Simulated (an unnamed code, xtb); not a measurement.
One start, two levels: Si(Me)Cl3 (intended: SMILES C[Si](Cl)(Cl)Cl), torsions set: H6-C1-Si2-Cl3 = 60 deg.

```xyz
8

C      0.2505    -0.7730     0.6812
Si    -0.1953     0.6110    -0.5387
Cl     0.4275     0.1245    -2.4007
Cl    -2.2004     0.8781    -0.5652
Cl     0.6886     2.3436     0.0175
H      1.3246    -0.9428     0.7180
H     -0.0763    -0.5304     1.6884
H     -0.2193    -1.7110     0.3995
```
Charge 0, spin multiplicity 1.

With GFN2-xTB (xtb 6.7.1) the first stationary point (minimum) lies 0.00 kcal/mol below the start; the intended bonds are there; point group C3v.

Q: What does PBE0/def2-TZVP, restricted as run in the unnamed code give from the same start?

A: The same connectivity: the first stationary point (minimum) lies 1.08 kcal/mol below the start; the intended bonds are there; point group C3v.
Distances (Å): C1–Si2 1.842, C1–H6 1.092, C1–H7 1.092, C1–H8 1.092, Si2–Cl3 2.040, Si2–Cl4 2.040, Si2–Cl5 2.040; angles (°): Si2–C1–H6 110.0, Si2–C1–H7 110.0, Si2–C1–H8 110.0, H6–C1–H7 108.9, H6–C1–H8 108.9, H7–C1–H8 108.9, C1–Si2–Cl3 110.7, C1–Si2–Cl4 110.7, C1–Si2–Cl5 110.7, Cl3–Si2–Cl4 108.3, Cl3–Si2–Cl5 108.3, Cl4–Si2–Cl5 108.3.  Bonds are judged by distance (1.2 times the sum of covalent radii, 1.32 for bridging hydrogen, 1.5 where pieces are held stiffly; atoms across a flat four-ring of two O, N, S or halogen bridges, and doubly bridged s-block atoms, are not joined).
